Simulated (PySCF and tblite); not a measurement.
4 constitutional isomers of C₇H₁₀:

```tsv
isomer	SMILES
A	[CH:1]1=[CH:2][C@H:3]2[CH2:4][C@@H:5]([CH2:6]1)[CH2:7]2
B	[CH:1]1=[CH:2][C@@H:3]2[CH2:4][C@@H:5]2[CH2:6][CH2:7]1
C	[CH:1]1=[CH:2][CH2:3][C@@H:4]2[CH2:5][C@@H:6]2[CH2:7]1
D	[CH:1]1=[CH:2][C@@H:3]2[CH2:4][CH2:5][C@H:6]1[CH2:7]2
```

Measured ¹³C shifts of one of them (ppm against TMS, one entry a carbon; solvent CDCl3; Stadelmann, Balmer, Riniker, Ebert, PCCP 2022): 135.4, 135.4, 48.5, 41.7, 41.7, 24.6, 24.6.

Protocol: conformer search, at most 6 conformers an isomer, GFN2-xTB geometries, energies PBE0/pcSseg-1 (IEF-PCM, chloroform) (D3(BJ) added where defined), GIAO shieldings PBE0/pcSseg-1 (IEF-PCM, chloroform), weights at 298.15 K with GFN2-xTB thermal terms. Programs: PySCF with density fitting and tblite.

Computed shifts in falling order:

```csv
carbon,measured,A,B,C,D
1,135.4,150.2,138.3,133.1,145.5
2,135.4,132.0,131.5,133.1,145.5
3,48.5,40.1,25.0,28.8,53.1
4,41.7,36.3,22.2,28.8,45.5
5,41.7,36.3,18.5,13.8,45.5
6,24.6,35.9,13.9,13.8,27.4
7,24.6,35.0,11.8,6.4,27.4
```

Task: Which structure fits the measured spectrum?

Result: After a straight-line fit of each column to the measured values (slope held to 0.85 to 1.15; an offset alone for few or close values), with errors scored by one-sided Student-t tails (width 2 ppm, 10 degrees of freedom):

| isomer | slope | mean error (ppm) | largest error | P (%) |
| --- | --- | --- | --- | --- |
| A | 1.023 | 8.60 | 11.0 | 0.0 |
| B | 1.150 | 4.88 | 7.2 | 0.0 |
| C | 1.144 | 3.79 | 9.8 | 0.0 |
| D | 1.066 | 0.06 | 0.2 | 100.0 |

The score favours D, which is the compound measured. Its computed assignment: ¹H (against TMS): 6.48 (H1/H2, 2H), 2.81 (H3/H6, 2H), 1.79 (H4a/H5a, 2H), 1.35 (H7a, 1H), 1.07 (H7b, 1H), 1.04 (H4b/H5b, 2H). ¹³C (against TMS): 145.5 (C1/C2), 53.1 (C7), 45.5 (C3/C6), 27.4 (C4/C5).

Shifts are unscaled: against experiment ¹³C can be off by 15 ppm or more and ¹H by 0.8 ppm.

Cost: the calculation behind this (17 atoms in its input) needed 4.4 min of wall time on one thread of Arm Neoverse N1, with a peak memory of 1.1 GiB. The host was shared with other jobs, which can slow a run.
